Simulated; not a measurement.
Co17+, configuration 1s1.75 2s2 2p6 3d0.25 (fractional occupations, a model configuration). Method: non-relativistic Kohn-Sham, TPSS, spin-unpolarised, spherical densities, point nucleus; meta-GGA in the generalised Kohn-Sham scheme; computed with a radial shooting solver on a logarithmic mesh with Libxc functionals.

Normalised radial functions P(r) = r R(r), r in bohr:

r	3p	3d
0.004042	0.0047	0.0000
0.005056	0.0073	0.0000
0.006326	0.0112	0.0001
0.007851	0.0169	0.0002
0.009822	0.0257	0.0003
0.01229	0.0390	0.0006
0.01537	0.0585	0.0012
0.01908	0.0858	0.0023
0.02387	0.1258	0.0043
0.02986	0.1817	0.0080
0.03736	0.2570	0.0146
0.04637	0.3503	0.0259
0.05801	0.4677	0.0461
0.07258	0.5989	0.0803
0.0908	0.7262	0.1360
0.1127	0.8155	0.2194
0.141	0.8286	0.3470
0.1764	0.7082	0.5237
0.2207	0.4140	0.7478
0.2739	-0.0340	0.9916
0.3426	-0.6000	1.2285
0.4286	-1.1183	1.3766
0.5363	-1.4041	1.3639
0.6656	-1.3478	1.1663
0.8327	-0.9930	0.8168
1.042	-0.5434	0.4464
1.303	-0.2091	0.1785
1.617	-0.0556	0.0510
2.024	-0.0084	0.0086

3p (empty): eigenvalue -528.59 eV, 1 radial node at r = 0.270 bohr, <r> = 0.618 bohr, 90 % of the charge inside 0.912 bohr. 3d: eigenvalue -479.73 eV, 0 radial nodes, <r> = 0.558 bohr, 90 % of the charge inside 0.851 bohr.

Time and hardware: the run behind this needed 0.09 s of wall time on one thread (processor not recorded).
